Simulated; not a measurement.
`C[CH2][Zn][OH]` + `C=C=CS` → `[OH][Zn][SH]` + `C=C=CCC`  (formal exchange of groups at a Zn–C bond)

Program: an electronic-structure code. Geometries: PBE0-D4/def2-TZVP. ΔE: electronic, gas phase. CBS: MP2 limit from def2 TZ/QZ plus the TZ coupled-cluster correction, frozen cores. DFT in def2-TZVPP. B3LYP here is the variant with VWN-RPA as its local correlation; programs differ in this. HSE06 is defined as in plane-wave codes. Scalar relativity is left out up to krypton. Each species was taken in one conformer, which may not be the lowest.

```
             level  ΔE (kJ/mol)  difference from CCSD(T)/CBS
         revPBE-D4       -115.8                         20.0
           PBE0-D4       -129.2                          6.6
          B3LYP-D4       -125.1                         10.7
        r2SCANh-D4       -130.3                          5.5
        r2SCAN0-D4       -135.6                          0.2
          BHLYP-D4       -139.9                         -4.1
              BLYP       -115.0                         20.8
            r2SCAN       -126.5                          9.3
              PBE0       -129.2                          6.6
             HSE06       -129.1                          6.7
         CAM-B3LYP       -130.3                          5.5
           LC-ωPBE       -131.3                          4.5
      MP2/def2-SVP       -131.8                          4.0
    MP2/def2-TZVPP       -127.4                          8.4
CCSD(T)/def2-TZVPP       -130.5                          5.3
     MP2/CBS(def2)       -132.8                          3.0
       CCSD(T)/CBS       -135.8                            0
```

Largest T1 diagnostic among the species: 0.016.

In def2-TZVPP, CCSD(T) changes the Hartree–Fock value by +31.3 kJ/mol (the triples alone add +4.9 kJ/mol) and MP2 by +34.4 kJ/mol. From PBE to PBE0 (25 % exact exchange), in def2-TZVPP and without D4, ΔE moves by −12.6 kJ/mol.

CCSD(T)/CBS has its own doubt, a few kJ/mol, so smaller differences from it don't rank the levels.

Wall times of runs on species here (5 to 13 atoms): revPBE-D4/def2-TZVPP single point (4 runs), 1.6 to 1.9 s each; PBE-D4/def2-TZVPP single point (4 runs), 2 to 2.6 s each; BHLYP-D4/def2-TZVPP single point (4 runs), 2.2 to 3 s each; CCSD(T)/def2-SVP single point (2 runs), 1.8 to 6 s each; PBE0-D4/def2-TZVP relaxation (4 runs), 17 s to 1.7 min each; PBE0-D4/def2-TZVP vibrational analysis (4 runs), 43 s to 2.4 min each. They ran on 2 to 4 threads of various AMD EPYC, Arm Neoverse and Intel Xeon processors. The hosts were shared, so the times are rough. The program was a development build.
